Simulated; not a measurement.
# Nudged elastic band run: AlFH6OSi

Input:

```yaml
crystal:
  periodic: [false, false, false]
  atoms:
    - { symbol: Si, position_ang: [-0.076033, 0.240296, 0.382119] }
    - { symbol: H, position_ang: [0.517817, 0.678028, 1.684789] }
    - { symbol: H, position_ang: [0.770376, -0.829605, -0.188309] }
    - { symbol: H, position_ang: [-0.286124, 1.431997, -0.467519] }
    - { symbol: F, position_ang: [-1.488548, -0.648619, -1.475464] }
    - { symbol: O, position_ang: [-1.599706, -0.398454, 0.958263] }
    - { symbol: Al, position_ang: [-2.774562, -1.113781, -0.427109] }
    - { symbol: H, position_ang: [-2.884749, -2.675238, -0.147005] }
    - { symbol: H, position_ang: [-4.047748, -0.161897, -0.463187] }
    - { symbol: H, position_ang: [-1.759622, -0.36693, 1.908624] }
basis:
  gaussian: { orbitals: def2-SVP }
hamiltonian:
  xc: pbe0
neb:
  order_check: false
  images: 7
  f_tol: 0.03
  max_iterations: 60
  final_atoms:
    - { symbol: Si, position_ang: [-0.18825056, -0.18275303, -0.69760398] }
    - { symbol: H, position_ang: [-0.53324995, 0.98315894, 2.87313443] }
    - { symbol: H, position_ang: [0.87018456, -0.84297751, 0.10996802] }
    - { symbol: H, position_ang: [-0.06259639, 1.29754867, -0.70630828] }
    - { symbol: F, position_ang: [-0.00359639, -0.68457384, -2.22977363] }
    - { symbol: O, position_ang: [-1.66556533, -0.62004995, -0.15530476] }
    - { symbol: Al, position_ang: [-3.22601178, -1.29830413, 0.00649986] }
    - { symbol: H, position_ang: [-3.76331934, -2.24548638, -1.14098402] }
    - { symbol: H, position_ang: [-4.02646715, -0.9194969, 1.31710972] }
    - { symbol: H, position_ang: [-1.03002668, 0.66873113, 2.38846464] }
  initial_path:
    images:
      - { positions_ang: [[-0.076033, 0.240296, 0.382119], [0.517817, 0.678028, 1.684789], [0.770376, -0.829605, -0.188309], [-0.286124, 1.431997, -0.467519], [-1.488548, -0.648619, -1.475464], [-1.599706, -0.398454, 0.958263], [-2.774562, -1.113781, -0.427109], [-2.884749, -2.675238, -0.147005], [-4.047748, -0.161897, -0.463187], [-1.759622, -0.36693, 1.908624]] }
      - { positions_ang: [[-0.05225706, 0.16740378, 0.29948958], [0.37539445, 0.49905247, 1.72863196], [0.93101699, -0.64847349, -0.23620933], [-0.36579805, 1.36419294, -0.46774893], [-1.30532265, -0.81756036, -1.23141754], [-1.67020107, -0.29337328, 0.86902128], [-2.88113342, -1.06012499, -0.36035602], [-2.90558713, -2.60103814, -0.25964676], [-4.18328186, -0.17823378, -0.44488975], [-1.57172919, -0.27604815, 1.8683275]] }
      - { positions_ang: [[-0.02848112, 0.09451155, 0.21686017], [0.2329719, 0.32007695, 1.77247491], [1.09165797, -0.46734198, -0.28410965], [-0.4454721, 1.29638889, -0.46797886], [-1.1220973, -0.98650172, -0.98737109], [-1.74069615, -0.18829255, 0.77977957], [-2.98770483, -1.00646899, -0.29360304], [-2.92642527, -2.52683827, -0.37228851], [-4.31881572, -0.19457057, -0.42659251], [-1.38383638, -0.1851663, 1.82803101]] }
      - { positions_ang: [[-0.00470518, 0.02161933, 0.13423075], [0.09054935, 0.14110142, 1.81631787], [1.25229896, -0.28621048, -0.33200998], [-0.52514616, 1.22858483, -0.46820879], [-0.93887195, -1.15544308, -0.74332463], [-1.81119122, -0.08321183, 0.69053785], [-3.09427625, -0.95281298, -0.22685005], [-2.9472634, -2.45263841, -0.48493027], [-4.45434958, -0.21090735, -0.40829526], [-1.19594358, -0.09428446, 1.78773451]] }
      - { positions_ang: [[0.01907077, -0.0512729, 0.05160133], [-0.0518732, -0.0378741, 1.86016082], [1.41293995, -0.10507897, -0.3799103], [-0.60482021, 1.16078077, -0.46843871], [-0.7556466, -1.32438443, -0.49927818], [-1.88168629, 0.02186889, 0.60129613], [-3.20084767, -0.89915697, -0.16009707], [-2.96810154, -2.37843855, -0.59757202], [-4.58988344, -0.22724414, -0.38999801], [-1.00805077, -0.00340261, 1.74743801]] }
      - { positions_ang: [[-0.03275957, -0.08414293, -0.1357], [-0.17221739, 0.21738416, 2.11340422], [1.2772511, -0.2895536, -0.25744072], [-0.46926425, 1.19497275, -0.5279061], [-0.56763405, -1.16443179, -0.93190204], [-1.82765605, -0.13861082, 0.41214591], [-3.2071387, -0.99894376, -0.11844784], [-3.16690599, -2.3452005, -0.73342502], [-4.44902937, -0.40030733, 0.03677892], [-1.01354475, 0.16463083, 1.90769467]] }
      - { positions_ang: [[-0.0845899, -0.11701297, -0.32300133], [-0.29256158, 0.47264242, 2.36664762], [1.14156226, -0.47402824, -0.13497114], [-0.3337083, 1.22916472, -0.5873735], [-0.37962149, -1.00447914, -1.3645259], [-1.77362581, -0.29909053, 0.22299569], [-3.21342972, -1.09873055, -0.07679861], [-3.36571044, -2.31196246, -0.86927802], [-4.30817529, -0.57337052, 0.46355585], [-1.01903872, 0.33266426, 2.06795133]] }
      - { positions_ang: [[-0.13642023, -0.149883, -0.51030266], [-0.41290577, 0.72790068, 2.61989103], [1.00587341, -0.65850287, -0.01250156], [-0.19815234, 1.2633567, -0.64684089], [-0.19160894, -0.84452649, -1.79714976], [-1.71959557, -0.45957024, 0.03384547], [-3.21972075, -1.19851734, -0.03514937], [-3.56451489, -2.27872442, -1.00513102], [-4.16732122, -0.74643371, 0.89033278], [-1.0245327, 0.50069769, 2.22820798]] }
      - { positions_ang: [[-0.18825056, -0.18275303, -0.69760398], [-0.53324995, 0.98315894, 2.87313443], [0.87018456, -0.84297751, 0.10996802], [-0.06259639, 1.29754867, -0.70630828], [-0.00359639, -0.68457384, -2.22977363], [-1.66556533, -0.62004995, -0.15530476], [-3.22601178, -1.29830413, 0.00649986], [-3.76331934, -2.24548638, -1.14098402], [-4.02646715, -0.9194969, 1.31710972], [-1.03002668, 0.66873113, 2.38846464]] }
```

Command:

```bash
$ dft run input.yaml --threads 2 --pin off --max-ram 3072MiB --backend cpu --events-out ev --progress --plain --runs-dir out
```

Output, in part (warnings, iteration lines, the closing report on the highest movable image, with atoms numbered from 0):

```
NEB end point (image 0): max|allowed force component| = 1.135e-2 eV/Å (the criterion of neb.relax_end_points is 1.000e-2)
NEB end point (image 8): max|allowed force component| = 2.478e-2 eV/Å (the criterion of neb.relax_end_points is 1.000e-2)
NEB iter   1: max|band force component| = 1.135e1 eV/Å  barrier→ = 5.4776 eV  barrier← = 5.2058 eV  Δτ_max = 0.2000 Å  (211 SCF iters)
NEB iter   2: max|band force component| = 5.370e0 eV/Å  barrier→ = 3.2634 eV  barrier← = 2.9916 eV  Δτ_max = 0.2000 Å  (193 SCF iters)
NEB iter   3: max|band force component| = 3.142e0 eV/Å  barrier→ = 2.9334 eV  barrier← = 2.6616 eV  Δτ_max = 0.1993 Å  (190 SCF iters)
NEB iter   4: max|band force component| = 2.083e0 eV/Å  barrier→ = 2.3688 eV  barrier← = 2.0970 eV  Δτ_max = 0.1999 Å  (183 SCF iters)
NEB iter   5: max|band force component| = 2.207e0 eV/Å  barrier→ = 2.2901 eV  barrier← = 2.0183 eV  Δτ_max = 0.1044 Å  (188 SCF iters)
NEB iter   6: max|band force component| = 7.389e-1 eV/Å  barrier→ = 2.0293 eV  barrier← = 1.7575 eV  Δτ_max = 0.1979 Å  (183 SCF iters)
NEB iter   7: max|band force component| = 9.229e-1 eV/Å  barrier→ = 1.9433 eV  barrier← = 1.6714 eV  Δτ_max = 0.1024 Å  (179 SCF iters)
NEB iter   8: max|band force component| = 1.538e0 eV/Å  barrier→ = 2.0970 eV  barrier← = 1.8252 eV  CI = image 4  Δτ_max = 0.2000 Å  (177 SCF iters)
NEB iter   9: max|band force component| = 1.207e0 eV/Å  barrier→ = 2.3108 eV  barrier← = 2.0390 eV  CI = image 4  Δτ_max = 0.2000 Å  (177 SCF iters)
NEB iter  10: max|band force component| = 1.165e0 eV/Å  barrier→ = 2.4995 eV  barrier← = 2.2277 eV  CI = image 4  Δτ_max = 0.2000 Å  (172 SCF iters)
NEB iter  11: max|band force component| = 1.715e0 eV/Å  barrier→ = 2.4442 eV  barrier← = 2.1724 eV  CI = image 4  Δτ_max = 0.1006 Å  (180 SCF iters)
NEB iter  12: max|band force component| = 5.720e-1 eV/Å  barrier→ = 2.2997 eV  barrier← = 2.0279 eV  CI = image 4  Δτ_max = 0.2000 Å  (176 SCF iters)
NEB iter  13: max|band force component| = 4.540e-1 eV/Å  barrier→ = 2.2869 eV  barrier← = 2.0151 eV  CI = image 4  Δτ_max = 0.1998 Å  (180 SCF iters)
NEB iter  14: max|band force component| = 4.877e-1 eV/Å  barrier→ = 2.2644 eV  barrier← = 1.9926 eV  CI = image 4  Δτ_max = 0.1006 Å  (179 SCF iters)
NEB iter  15: max|band force component| = 3.136e-1 eV/Å  barrier→ = 2.2432 eV  barrier← = 1.9714 eV  CI = image 4  Δτ_max = 0.1001 Å  (176 SCF iters)
NEB iter  16: max|band force component| = 2.136e-1 eV/Å  barrier→ = 2.2297 eV  barrier← = 1.9579 eV  CI = image 4  Δτ_max = 0.0997 Å  (174 SCF iters)
NEB iter  17: max|band force component| = 2.505e-1 eV/Å  barrier→ = 2.2260 eV  barrier← = 1.9542 eV  CI = image 4  Δτ_max = 0.0503 Å  (166 SCF iters)
NEB iter  18: max|band force component| = 2.604e-1 eV/Å  barrier→ = 2.2235 eV  barrier← = 1.9517 eV  CI = image 4  Δτ_max = 0.0251 Å  (164 SCF iters)
NEB iter  19: max|band force component| = 2.447e-1 eV/Å  barrier→ = 2.2212 eV  barrier← = 1.9494 eV  CI = image 4  Δτ_max = 0.0251 Å  (167 SCF iters)
NEB iter  20: max|band force component| = 2.104e-1 eV/Å  barrier→ = 2.2186 eV  barrier← = 1.9468 eV  CI = image 4  Δτ_max = 0.0250 Å  (170 SCF iters)
NEB iter  21: max|band force component| = 1.496e-1 eV/Å  barrier→ = 2.2162 eV  barrier← = 1.9444 eV  CI = image 4  Δτ_max = 0.0252 Å  (167 SCF iters)
NEB iter  22: max|band force component| = 9.834e-2 eV/Å  barrier→ = 2.2135 eV  barrier← = 1.9417 eV  CI = image 4  Δτ_max = 0.0250 Å  (175 SCF iters)
NEB iter  23: max|band force component| = 1.177e-1 eV/Å  barrier→ = 2.2105 eV  barrier← = 1.9387 eV  CI = image 4  Δτ_max = 0.0251 Å  (175 SCF iters)
NEB iter  24: max|band force component| = 1.329e-1 eV/Å  barrier→ = 2.2072 eV  barrier← = 1.9354 eV  CI = image 4  Δτ_max = 0.0250 Å  (171 SCF iters)
NEB iter  25: max|band force component| = 1.504e-1 eV/Å  barrier→ = 2.2035 eV  barrier← = 1.9317 eV  CI = image 4  Δτ_max = 0.0251 Å  (166 SCF iters)
NEB iter  26: max|band force component| = 1.665e-1 eV/Å  barrier→ = 2.1994 eV  barrier← = 1.9276 eV  CI = image 4  Δτ_max = 0.0251 Å  (162 SCF iters)
NEB iter  27: max|band force component| = 1.876e-1 eV/Å  barrier→ = 2.1949 eV  barrier← = 1.9231 eV  CI = image 4  Δτ_max = 0.0251 Å  (163 SCF iters)
NEB iter  28: max|band force component| = 2.136e-1 eV/Å  barrier→ = 2.1902 eV  barrier← = 1.9184 eV  CI = image 4  Δτ_max = 0.0251 Å  (165 SCF iters)
NEB iter  29: max|band force component| = 2.730e-1 eV/Å  barrier→ = 2.1852 eV  barrier← = 1.9134 eV  CI = image 4  Δτ_max = 0.0251 Å  (164 SCF iters)
NEB iter  30: max|band force component| = 3.122e-1 eV/Å  barrier→ = 2.1799 eV  barrier← = 1.9081 eV  CI = image 4  Δτ_max = 0.0503 Å  (169 SCF iters)
NEB iter  31: max|band force component| = 4.596e-1 eV/Å  barrier→ = 2.1678 eV  barrier← = 1.8960 eV  CI = image 4  Δτ_max = 0.0502 Å  (173 SCF iters)
NEB iter  32: max|band force component| = 6.188e-1 eV/Å  barrier→ = 2.1545 eV  barrier← = 1.8827 eV  CI = image 4  Δτ_max = 0.0502 Å  (170 SCF iters)
NEB iter  33: max|band force component| = 8.112e-1 eV/Å  barrier→ = 2.1391 eV  barrier← = 1.8673 eV  CI = image 4  Δτ_max = 0.0502 Å  (168 SCF iters)
NEB iter  34: max|band force component| = 1.004e0 eV/Å  barrier→ = 2.1216 eV  barrier← = 1.8497 eV  CI = image 4  Δτ_max = 0.1016 Å  (169 SCF iters)
NEB iter  35: max|band force component| = 1.105e0 eV/Å  barrier→ = 2.0795 eV  barrier← = 1.8077 eV  CI = image 4  Δτ_max = 0.1026 Å  (172 SCF iters)
NEB iter  36: max|band force component| = 9.464e-1 eV/Å  barrier→ = 2.0290 eV  barrier← = 1.7572 eV  CI = image 4  Δτ_max = 0.1004 Å  (175 SCF iters)
NEB iter  37: max|band force component| = 1.092e0 eV/Å  barrier→ = 1.9625 eV  barrier← = 1.6907 eV  CI = image 4  Δτ_max = 0.1010 Å  (171 SCF iters)
NEB iter  38: max|band force component| = 1.378e0 eV/Å  barrier→ = 1.8687 eV  barrier← = 1.5969 eV  CI = image 4  Δτ_max = 0.2000 Å  (172 SCF iters)
NEB iter  39: max|band force component| = 1.194e0 eV/Å  barrier→ = 1.6508 eV  barrier← = 1.3790 eV  CI = image 4  Δτ_max = 0.2000 Å  (184 SCF iters)
NEB iter  40: max|band force component| = 1.322e0 eV/Å  barrier→ = 1.4997 eV  barrier← = 1.2279 eV  CI = image 4  Δτ_max = 0.1001 Å  (181 SCF iters)
NEB iter  41: max|band force component| = 8.411e-1 eV/Å  barrier→ = 1.4563 eV  barrier← = 1.1845 eV  CI = image 4  Δτ_max = 0.1991 Å  (176 SCF iters)
NEB iter  42: max|band force component| = 8.361e-1 eV/Å  barrier→ = 1.4334 eV  barrier← = 1.1615 eV  CI = image 4  Δτ_max = 0.1001 Å  (185 SCF iters)
NEB iter  43: max|band force component| = 2.955e-1 eV/Å  barrier→ = 1.4226 eV  barrier← = 1.1508 eV  CI = image 4  Δτ_max = 0.0539 Å  (175 SCF iters)
NEB iter  44: max|band force component| = 1.485e-1 eV/Å  barrier→ = 1.4211 eV  barrier← = 1.1493 eV  CI = image 4  Δτ_max = 0.0767 Å  (175 SCF iters)
NEB iter  45: max|band force component| = 9.982e-2 eV/Å  barrier→ = 1.4199 eV  barrier← = 1.1481 eV  CI = image 4  Δτ_max = 0.0178 Å  (177 SCF iters)
NEB iter  46: max|band force component| = 4.472e-2 eV/Å  barrier→ = 1.4187 eV  barrier← = 1.1469 eV  CI = image 4  Δτ_max = 0.0320 Å  (171 SCF iters)
NEB iter  47: max|band force component| = 3.243e-2 eV/Å  barrier→ = 1.4173 eV  barrier← = 1.1455 eV  CI = image 4  Δτ_max = 0.0319 Å  (163 SCF iters)
NEB iter  48: max|band force component| = 3.594e-2 eV/Å  barrier→ = 1.4168 eV  barrier← = 1.1450 eV  CI = image 4  Δτ_max = 0.0160 Å  (167 SCF iters)
NEB iter  49: max|band force component| = 2.632e-2 eV/Å  barrier→ = 1.4166 eV  barrier← = 1.1448 eV  CI = image 4  Δτ_max = 0.0000 Å  (330 SCF iters)
Total energy: -19318.16266159 eV, -709.9293834924 hartree
Atom 0 at    -0.356108     0.023797     0.128112 Å, force     0.003365     0.002116    -0.018399 eV/Å
Atom 1 at     0.010890     0.558412     1.738329 Å, force    -0.023982    -0.011338    -0.008972 eV/Å
Atom 2 at     0.776948    -0.922936     0.057291 Å, force    -0.001148    -0.003015     0.003736 eV/Å
Atom 3 at    -0.191068     1.360605    -0.481001 Å, force     0.003102    -0.000248    -0.000405 eV/Å
Atom 4 at    -1.304392    -0.710041    -1.273168 Å, force     0.005714     0.005902     0.000926 eV/Å
Atom 5 at    -1.771839    -0.362378     1.010486 Å, force    -0.001283    -0.000269     0.019620 eV/Å
Atom 6 at    -2.857071    -1.116725    -0.280875 Å, force     0.008261     0.003826    -0.000829 eV/Å
Atom 7 at    -2.967929    -2.690849    -0.159146 Å, force     0.000253    -0.000067     0.001041 eV/Å
Atom 8 at    -4.013259    -0.149248    -0.763110 Å, force    -0.002060    -0.001354     0.002576 eV/Å
Atom 9 at    -0.955071     0.165159     1.788282 Å, force     0.007777     0.004447     0.000708 eV/Å
Dipole moment:     0.349882     0.178518     0.141070 e Å
```

The forces met the threshold. A vibrational analysis at the climbing image gives one clearly imaginary mode, 1451i cm⁻¹: a first-order saddle point. The orbitals stay closed-shell, which can raise the energy where a bond breaks towards radicals; this wasn't checked here.

Final band (atoms are numbered from 1 in the order of the input):

```json
{"image": "0", "path coordinate (Å)": "0.00", "energy (kcal/mol)": "0.0", "Si1–H2 (Å)": "1.50", "F5–Al7 (Å)": "1.72", "O6–H10 (Å)": "0.96"}
{"image": "1", "path coordinate (Å)": "0.34", "energy (kcal/mol)": "1.4", "Si1–H2 (Å)": "1.50", "F5–Al7 (Å)": "1.75", "O6–H10 (Å)": "0.96"}
{"image": "2", "path coordinate (Å)": "0.68", "energy (kcal/mol)": "7.9", "Si1–H2 (Å)": "1.53", "F5–Al7 (Å)": "1.79", "O6–H10 (Å)": "0.97"}
{"image": "3", "path coordinate (Å)": "1.01", "energy (kcal/mol)": "20.8", "Si1–H2 (Å)": "1.60", "F5–Al7 (Å)": "1.83", "O6–H10 (Å)": "1.02"}
{"image": "4", "path coordinate (Å)": "1.35", "energy (kcal/mol)": "32.7", "Si1–H2 (Å)": "1.74", "F5–Al7 (Å)": "1.89", "O6–H10 (Å)": "1.25"}
{"image": "5", "path coordinate (Å)": "2.87", "energy (kcal/mol)": "8.2", "Si1–H2 (Å)": "2.91", "F5–Al7 (Å)": "2.09", "O6–H10 (Å)": "2.54"}
{"image": "6", "path coordinate (Å)": "4.39", "energy (kcal/mol)": "7.6", "Si1–H2 (Å)": "3.29", "F5–Al7 (Å)": "3.51", "O6–H10 (Å)": "3.04"}
{"image": "7", "path coordinate (Å)": "5.91", "energy (kcal/mol)": "6.5", "Si1–H2 (Å)": "3.54", "F5–Al7 (Å)": "3.99", "O6–H10 (Å)": "3.18"}
{"image": "8", "path coordinate (Å)": "7.43", "energy (kcal/mol)": "6.3", "Si1–H2 (Å)": "3.77", "F5–Al7 (Å)": "3.97", "O6–H10 (Å)": "2.92"}
```

The run took 10 min on 2 threads of Arm Neoverse V2 (shared host), peak memory 0.2 GiB.
